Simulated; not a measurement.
No LXXIII, 30 electrons, occupied as [Ar] 3d10 4s2. Calculated with a radial shooting solver on a logarithmic mesh with Libxc functionals: scalar-relativistic Kohn-Sham, SCAN, spin-polarised, spherical densities, finite nucleus; meta-GGA in the generalised Kohn-Sham scheme; Fermi nuclear charge, rms radius 5.9 fm (estimated from 0.836 A^(1/3) + 0.57 fm).

Radial electron density D(r) = 4 pi r^2 rho(r):

```
   r/bohr * D(r) (the largest magnitude, 198, reaches the edge; | marks zero)
 0.000784 |       *
0.0009887 |          *
 0.001257 |             *
 0.001585 |                 *
 0.001999 |                     *
 0.002521 |                          *
 0.003179 |                               *
 0.004009 |                                    *
 0.005056 |                                        *
 0.006428 |                                         *
 0.008106 |                                         *
  0.01022 |                                      *
  0.01289 |                                   *
  0.01626 |                                   *
   0.0205 |                                       *
  0.02586 |                                               *
  0.03287 |                                                      *
  0.04146 |                                                     *
  0.05228 |                                             *
  0.06593 |                                        *
  0.08315 |                                           *
   0.1049 |                                               *
   0.1322 |                                       *
   0.1681 |                      *
    0.212 |         *
   0.2674 |   *
   0.3372 |*
   0.4252 *
   0.5363 *
   0.6763 *
```

D(r) has 3 maxima, at r = 0.00674, 0.0362, 0.104 bohr, and minima at 0.0149, 0.0681 bohr, inside which lie 1.84, 10.86 electrons.

Timing: the calculation behind this took 0.23 s on one thread (processor not recorded).
